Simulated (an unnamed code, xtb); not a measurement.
One start relaxed at several levels (xtb for GFN2-xTB, else the unnamed code in def2-TZVP; the unnamed code runs restricted): C3H10Ge, drawn as [CH3][GeH]([CH3])[CH3].

```xyz
14

C      1.4667    -1.0799     0.2281
C      0.1764     1.5871    -0.9051
C     -1.5212    -0.3214     0.9757
Ge    -0.1726    -0.2632    -0.4228
H      1.8275    -0.5240     1.1177
H      1.2681    -2.1352     0.5061
H      2.2380    -1.0448    -0.5685
H      0.9479     1.6217    -1.7014
H      0.5395     2.1383    -0.0135
H     -0.7591     2.0551    -1.2742
H     -1.1551     0.2331     1.8641
H     -1.7194    -1.3769     1.2536
H     -2.4564     0.1469     0.6062
H     -0.6800    -1.0368    -1.6660
```
Charge 0, spin multiplicity 1.

Bonds are judged by distance (1.2 times the sum of covalent radii, 1.32 for bridging hydrogen, 1.5 where pieces are held stiffly; atoms across a flat four-ring of two O, N, S or halogen bridges, and doubly bridged s-block atoms, are not joined).

```
level     first stationary point  lowering from it (kcal/mol)  final structure  point group  C–Ge bonds (Å)   C–H bonds (Å)  Ge–H bonds (Å)  lowest mode (cm⁻¹)  rough cost (core-s, shared machine)
--------  ----------------------  ---------------------------  ---------------  -----------  --------------  --------------  --------------  ------------------  -----------------------------------
GFN2-xTB                 minimum                          0.0       same bonds          C3v           1.977  1.086 to 1.087           1.517                 108                                    -
PBE                      minimum                          0.0       same bonds          C3v           1.974  1.098 to 1.099           1.559                 119                                  500
PBE0                     minimum                          0.0       same bonds          C3v             [?]             [?]             [?]                 [?]                                  900
```

**Question.** Estimate the withheld PBE0 entries.

**Answer.** 
- PBE0, C–Ge bonds (Å): 1.958
- PBE0, C–H bonds (Å): 1.091 to 1.092
- PBE0, Ge–H bonds (Å): 1.548
- PBE0, lowest mode (cm⁻¹): 123

GFN2-xTB: Another start of this set ends 5.18 kcal/mol lower at this level (CC[CH2][GeH3]; C1).
